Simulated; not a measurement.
The numbers below are computed, except where a source is named.
Correlation energies from several functionals, in hartree. Species: Mc [Rn] 5f14 6d10 7s2 7p3; Tb24+ [Kr] 4d5; Mt4+ [Rn] 5f14 6d5; P3+ [Ne] 3s2; B4+ 1s1. Level of theory: non-relativistic Kohn-Sham, exchange-only LDA, spin-polarised, spherical densities, point nucleus (a radial shooting solver on a logarithmic mesh with Libxc functionals). Every spin shell is full or empty, so the densities are truly spherical. Functionals are evaluated on that one density, not self-consistently.

functional       Mc    Tb24+     Mt4+       P3+         B4+
PW92        -12.514  -4.6355  -11.598  -0.99945   -0.040457
VWN5        -12.562  -4.6541  -11.644   -1.0043   -0.040386
PZ          -12.531  -4.6327  -11.609  -0.99741   -0.040660
Wigner      -6.1763  -2.1796  -5.6415  -0.62887           0
Chachiyo    -12.392  -4.5837  -11.482  -0.98226   -0.040032
PBE         -7.6138  -2.3843  -7.0116  -0.44034  -0.0061957
PW91        -8.1322  -2.6348  -7.4989  -0.49041  -0.0083053
OP (B88)    -6.3040  -2.2064  -5.8266  -0.49123           0
revTPSS     -7.6583  -2.4075  -7.0476  -0.45694           0
Tao-Mo      -7.4805  -2.3094  -6.8893  -0.40090           0

Time and hardware: 5 timed runs behind this took 0.08 to 0.53 s of wall time each (median 0.25 s), on one thread (processor not recorded).
